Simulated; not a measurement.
Species: U+. Configuration: [Rn] 5f3 7s2. Method: scalar-relativistic Kohn-Sham, PBEsol, spin-polarised, spherical densities, point nucleus; open shells are filled with parallel spins first (spin-orbit coupling, left out, can overturn this in heavy ions); computed with a radial shooting solver on a logarithmic mesh with Libxc functionals.

Normalised radial functions P(r) = r R(r), r in bohr:

r            7s up
0.0007524   0.0208
0.001028    0.0254
0.001416    0.0307
0.001934    0.0363
0.002663    0.0420
0.003667    0.0467
0.00501     0.0488
0.0069      0.0460
0.009426    0.0358
0.01298     0.0152
0.01773    -0.0148
0.02442    -0.0495
0.03363    -0.0721
0.04595    -0.0599
0.06327     0.0003
0.08644     0.0779
0.119       0.0965
0.1639     -0.0047
0.224      -0.1300
0.3084     -0.0880
0.4214      0.1187
0.5803      0.1917
0.7991     -0.0564
1.092      -0.3054
1.503      -0.1786
2.054       0.2464
2.828       0.5821
3.864       0.5738
5.321       0.3195
7.328       0.0975
10.01       0.0150

7s up: eigenvalue -10.091 eV, 6 radial nodes at r = 0.0154, 0.0632, 0.162, 0.356, 0.757, 1.73 bohr, <r> = 3.65 bohr, 90 % of the charge inside 5.22 bohr.

Timing: the run behind this took 0.38 s on one thread (processor not recorded).
